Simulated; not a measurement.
All-electron atom: Hs0.5+ in [Rn] 5f14 6d4.5 7s2 7p1 (fractional occupations, a model configuration). Method: scalar-relativistic Kohn-Sham, SCAN, spin-unpolarised, spherical densities, finite nucleus; meta-GGA in the generalised Kohn-Sham scheme; Fermi nuclear charge, rms radius 5.97 fm (estimated from 0.836 A^(1/3) + 0.57 fm); computed with a radial shooting solver on a logarithmic mesh with Libxc functionals. Some entries of the table are withheld. Estimate them.

orbital  occ.  eigenvalue (Ry)  <r^2> (bohr^2)
1s          2        -12811.01             (1)
2s          2        -2565.410        0.002332
2p          6        -1976.342        0.002340
3s          2        -681.9255         0.01509
3p          6        -523.4657             (2)
3d         10        -419.2930         0.01499
4s          2        -191.4743         0.06766
4p          6              (3)             (4)
4d         10        -100.1653         0.09049
4f         14              (5)         0.08295
5s          2        -47.97385          0.2665
5p          6        -31.14409          0.3511
5d         10              (6)          0.4572
6s          2         -8.25788           1.184
6p          6         -4.08915           1.891
5f         14         -3.80934          0.7512
7s          2         -1.04875           7.483
6d        4.5         -0.93629           4.326
7p          1         -0.36812           16.76

Answer. 
(1) 1s <r^2> (bohr^2): 0.0001598
(2) 3p <r^2> (bohr^2): 0.01763
(3) 4p eigenvalue (Ry): -140.0288
(4) 4p <r^2> (bohr^2): 0.08378
(5) 4f eigenvalue (Ry): -62.11645
(6) 5d eigenvalue (Ry): -16.88003

Timing: the run behind this took 0.13 s (wall time) on one thread (processor not recorded).
